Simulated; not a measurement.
`[CH3][SnH]([AlH2])[SiH3]` + `CCN` → `CCN[SiH3]` + `[CH3][SnH2][AlH2]` at 600 K and 1 bar (cleavage of the Si–Sn bond).

Program: an electronic-structure code. Geometries: PBE0-D4/def2-TZVP. ΔE: electronic, gas phase. CCSD(T)/CBS is the MP2 limit (def2-TZVPP, def2-QZVPP) plus CCSD(T) − MP2 in def2-TZVPP, frozen cores. def2 core potentials past Kr. For Sn outer-core shells are correlated without core-valence functions, which leaves a few kJ/mol of doubt a bond. Each species was taken in one conformer, which may not be the lowest.

| species | CCSD(T)/CBS energy (Eh) | H − E (kJ/mol) | S (J/(mol·K)) |
| --- | --- | --- | --- |
| `[CH3][SnH]([AlH2])[SiH3]` | -788.57268 | 296.6 | 558.3 |
| `CCN` | -135.01652 | 286.3 | 335.4 |
| `CCN[SiH3]` | -425.31370 | 344.4 | 426.9 |
| `[CH3][SnH2][AlH2]` | -498.27916 | 227.8 | 461.1 |

H − E and S are ideal-gas, rigid-rotor, harmonic terms from PBE0-D4/def2-TZVP, for one conformer and one mirror image of each species. 1 Eh = 2625.50 kJ/mol, R = 8.31446 J/(mol·K).

Question: By hand: ΔE, ΔH, ΔS and ΔG.

Answer: ΔE = (-425.31370) + (-498.27916) − (-788.57268) − (-135.01652) = -0.00366 Eh = -9.6 kJ/mol. Δ(H − E) = 344.4 + 227.8 − 296.6 − 286.3 = -10.7, so ΔH = -20.3 kJ/mol. ΔS = 426.9 + 461.1 − 558.3 − 335.4 = -5.7 J/(mol·K). ΔG = -20.3 − 600 × (-5.7)/1000 = -16.9 kJ/mol.

Question: By hand: the equilibrium constant, and the temperature at which ΔG would vanish if ΔH and ΔS stayed fixed.

Answer: log₁₀ K = −ΔG/(RT ln 10) = 1.5. ΔG = 0 at ΔH/ΔS = 3561 K, far beyond where these terms or the molecules hold.

The number of gas molecules stays the same, so ΔS is small and ΔH decides. A doubt of 5 kJ/mol in ΔE shifts log₁₀ K by 0.4 here. Other conformers and mirror images would add mixing entropy, several J/(mol·K) or more a flexible species. Modes under 60 cm⁻¹, often nearly free rotors, make the harmonic entropy too high. These are equilibria of isolated gas molecules and say nothing of rates. Largest T1 diagnostic: 0.012 (customary marks: 0.02 for closed shells, 0.045 for open ones).

Wall times of runs on species here (10 to 13 atoms): PBE0-D4/def2-TZVPP single point (4 runs), 1.2 to 10 s each; MP2/def2-QZVPP single point (4 runs), 8.5 to 50 s each; PBE0-D4/def2-TZVP relaxation (4 runs), 7.5 s to 2.5 min each; CCSD(T)/def2-TZVPP single point (4 runs), 19 s to 4.1 min each; PBE0-D4/def2-TZVP vibrational analysis (4 runs), 47 s to 5 min each. They ran on 2 to 4 threads of various AMD EPYC, Arm Neoverse and Intel Xeon processors (where recorded). Some hosts were shared, so the times are rough. The program was a development build.
